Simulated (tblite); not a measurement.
Species: C5H17BGeO.
Bonds: C1–C2, C2–C3, C3–O4, O4–C5, O4–B6, B6–C7, C7–Ge8. Hydrogens: H9, H10, H11 on C1; H12, H13 on C2; H14, H15 on C3; H16, H17, H18 on C5; H19, H20 on B6; H21, H22 on C7; H23, H24, H25 on Ge8.

Computed with GFN2-xTB (tblite), gas phase: L-BFGS steps from a force-field or distance-geometry start until the largest atomic force falls under 0.01 eV/Å.

Step 19: E = -723.1053 eV
```
atom  x, y, z in Å  |  force x, y, z in eV/Å
C1     -2.7021    1.4294    0.9407    0.043   0.005  -0.020
C2     -2.0282    0.0960    0.6393    0.051  -0.036  -0.052
C3     -0.7116    0.2716   -0.1262    0.006  -0.003  -0.030
O4     -0.0242   -0.9595   -0.3780   -0.113   0.032   0.104
C5     -0.7948   -1.8732   -1.1397    0.013   0.015   0.006
B6      1.5030   -0.8491   -1.1341    0.020   0.089   0.023
C7      2.3095    0.4545   -0.6269   -0.009   0.000   0.077
Ge8     2.6973    0.6076    1.2950   -0.055  -0.013   0.070
H9     -3.7250    1.2386    1.2548    0.003   0.105   0.066
H10    -2.7256    2.0542    0.0525   -0.029   0.032  -0.039
H11    -2.1886    1.9712    1.7287    0.055   0.006   0.002
H12    -1.8439   -0.4305    1.5770    0.059  -0.069  -0.037
H13    -2.7323   -0.4895    0.0469    0.025  -0.054  -0.032
H14    -0.8999    0.7911   -1.0749   -0.020  -0.021  -0.046
H15    -0.0252    0.8738    0.4714   -0.001   0.000   0.000
H16    -0.1734   -2.7466   -1.3065    0.044  -0.073   0.025
H17    -1.6989   -2.1609   -0.6036    0.037  -0.058   0.045
H18    -1.0601   -1.4468   -2.1107   -0.042   0.033  -0.033
H19     1.2438   -0.7836   -2.2951   -0.010   0.010  -0.051
H20     1.9933   -1.8790   -0.8011   -0.034   0.036  -0.013
H21     3.2847    0.4211   -1.1192   -0.022   0.002  -0.018
H22     1.8480    1.3863   -0.9656   -0.011  -0.008   0.032
H23     1.6146    0.0982    2.2211    0.038   0.011  -0.051
H24     2.8827    2.0468    1.7262   -0.008  -0.032  -0.014
H25     3.9459   -0.0976    1.7372   -0.043  -0.008  -0.012
```

Step 20: E = -723.1091 eV
```
atom  x, y, z in Å  |  force x, y, z in eV/Å
C1     -2.6957    1.4289    0.9387    0.007   0.054  -0.001
C2     -2.0301    0.0939    0.6346    0.042  -0.027  -0.037
C3     -0.7152    0.2697   -0.1314    0.026  -0.014  -0.036
O4     -0.0257   -0.9605   -0.3792   -0.062   0.023   0.070
C5     -0.7947   -1.8779   -1.1380    0.001   0.016   0.009
B6      1.5019   -0.8480   -1.1361    0.064   0.111   0.014
C7      2.3089    0.4548   -0.6250    0.000   0.027   0.088
Ge8     2.6971    0.6062    1.2961   -0.067  -0.023   0.082
H9     -3.7151    1.2453    1.2635   -0.047   0.080   0.075
H10    -2.7269    2.0576    0.0552   -0.022   0.031  -0.104
H11    -2.1754    1.9712    1.7199    0.096   0.016   0.053
H12    -1.8466   -0.4298    1.5737    0.072  -0.089  -0.034
H13    -2.7386   -0.4899    0.0461    0.029  -0.055  -0.046
H14    -0.9047    0.7862   -1.0821   -0.011  -0.023  -0.028
H15    -0.0306    0.8740    0.4672   -0.006  -0.002  -0.020
H16    -0.1711   -2.7505   -1.3077    0.019  -0.033   0.025
H17    -1.6948   -2.1651   -0.5952    0.030  -0.084   0.045
H18    -1.0715   -1.4514   -2.1064   -0.012   0.020  -0.026
H19     1.2474   -0.7758   -2.2990   -0.025  -0.014  -0.015
H20     1.9993   -1.8755   -0.8032   -0.068   0.040  -0.031
H21     3.2857    0.4279   -1.1161   -0.053  -0.005  -0.026
H22     1.8452    1.3891   -0.9546   -0.007  -0.019   0.005
H23     1.6099    0.0965    2.2164    0.043   0.013  -0.040
H24     2.8857    2.0432    1.7293   -0.018  -0.017  -0.013
H25     3.9447   -0.0957    1.7423   -0.032  -0.028  -0.009
```

Question: Estimate the geometry and energy of step 21. (The exact step hangs on the optimiser's Hessian estimate; all steps are aligned on step 20, rigid shifts and turns removed.)

Answer: E = -723.1133 eV, largest force 0.143 eV/Å
```
atom  x, y, z in Å  |  force x, y, z in eV/Å
C1     -2.6887    1.4294    0.9368   -0.028   0.091   0.019
C2     -2.0320    0.0913    0.6290    0.006   0.000  -0.007
C3     -0.7191    0.2675   -0.1378    0.029  -0.017  -0.031
O4     -0.0285   -0.9618   -0.3791    0.018   0.003   0.004
C5     -0.7948   -1.8833   -1.1359   -0.014   0.008   0.013
B6      1.5031   -0.8449   -1.1389    0.078   0.105   0.004
C7      2.3086    0.4560   -0.6213    0.006   0.053   0.076
Ge8     2.6958    0.6043    1.2988   -0.051  -0.024   0.069
H9     -3.7050    1.2549    1.2750   -0.062   0.055   0.073
H10    -2.7288    2.0618    0.0566   -0.013   0.010  -0.136
H11    -2.1589    1.9721    1.7108    0.121   0.011   0.075
H12    -1.8483   -0.4312    1.5689    0.077  -0.094  -0.041
H13    -2.7449   -0.4913    0.0442    0.035  -0.042  -0.051
H14    -0.9107    0.7801   -1.0908    0.003  -0.025  -0.010
H15    -0.0365    0.8738    0.4617   -0.010   0.002  -0.044
H16    -0.1684   -2.7556   -1.3086   -0.013   0.029   0.025
H17    -1.6898   -2.1715   -0.5850    0.025  -0.108   0.035
H18    -1.0847   -1.4564   -2.1016    0.026  -0.002  -0.001
H19     1.2513   -0.7673   -2.3041   -0.035  -0.030   0.039
H20     2.0050   -1.8711   -0.8061   -0.094   0.045  -0.048
H21     3.2859    0.4358   -1.1131   -0.077  -0.008  -0.025
H22     1.8419    1.3920   -0.9421   -0.004  -0.020  -0.018
H23     1.6058    0.0950    2.2105    0.021   0.002  -0.005
H24     2.8887    2.0387    1.7330   -0.027   0.005  -0.009
H25     3.9423   -0.0941    1.7482   -0.018  -0.051  -0.005
```

The energy changes by -0.0041 eV. The first-order estimate −F·Δx gives -0.0056 eV and the mean of the old and new forces, exact on a quadratic surface, -0.0041 eV. The step makes an angle of 72° with the force vector and moves no atom by more than 0.019 Å.

The cost below is that of the whole relaxation. On one thread of an Arm Neoverse N1, shared host, this took 2.6 s.
